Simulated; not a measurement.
`C=C(F)BS` + HCl → `SBCl` + `C=CF` at 298.15 K and 1 bar (ligand exchange at a B–C bond).

Program: an electronic-structure code. Geometries: PBE0-D4/def2-TZVP. ΔE: electronic, gas phase. CBS: MP2 limit from def2 TZ/QZ plus the TZ coupled-cluster correction, frozen cores. This one scheme is used for every species. Each species was taken in one conformer, which may not be the lowest.

```json
{"species": "`C=C(F)BS`", "CCSD(T)/CBS energy (Eh)": "-600.87298", "H − E (kJ/mol)": "169.6", "S (J/(mol·K))": "320.7"}
{"species": "HCl", "CCSD(T)/CBS energy (Eh)": "-460.38127", "H − E (kJ/mol)": "26.6", "S (J/(mol·K))": "186.8"}
{"species": "`SBCl`", "CCSD(T)/CBS energy (Eh)": "-883.61129", "H − E (kJ/mol)": "75.2", "S (J/(mol·K))": "279.3"}
{"species": "`C=CF`", "CCSD(T)/CBS energy (Eh)": "-177.66469", "H − E (kJ/mol)": "127.2", "S (J/(mol·K))": "252.2"}
```

H − E and S are ideal-gas, rigid-rotor, harmonic terms from PBE0-D4/def2-TZVP, for one conformer and one mirror image of each species. 1 Eh = 2625.50 kJ/mol, R = 8.31446 J/(mol·K).

**Question.** By hand: ΔE, ΔH, ΔS and ΔG.

**Answer.** ΔE = (-883.61129) + (-177.66469) − (-600.87298) − (-460.38127) = -0.02173 Eh = -57.1 kJ/mol. Δ(H − E) = 75.2 + 127.2 − 169.6 − 26.6 = 6.2, so ΔH = -50.9 kJ/mol. ΔS = 279.3 + 252.2 − 320.7 − 186.8 = 24.0 J/(mol·K). ΔG = -50.9 − 298.15 × (24.0)/1000 = -58.1 kJ/mol.

**Question.** By hand: the equilibrium constant, and the temperature at which ΔG would vanish if ΔH and ΔS stayed fixed.

**Answer.** log₁₀ K = −ΔG/(RT ln 10) = 10.2. ΔH and −TΔS have one sign here, so there is no such temperature.

ΔH outweighs TΔS. A doubt of 5 kJ/mol in ΔE shifts log₁₀ K by 0.9 here. Other conformers and mirror images would add mixing entropy, several J/(mol·K) or more a flexible species. These are equilibria of isolated gas molecules and say nothing of rates. Largest T1 diagnostic: 0.014 (customary marks: 0.02 for closed shells, 0.045 for open ones).

Wall times of runs on species here (2 to 9 atoms): PBE0-D4/def2-TZVP relaxation (4 runs), 0.65 to 39 s each; PBE0-D4/def2-TZVP vibrational analysis (4 runs), 1.5 s to 2.9 min each. They ran on 2 threads of Arm Neoverse V1 (where recorded). Some hosts were shared, and the program was a development build.
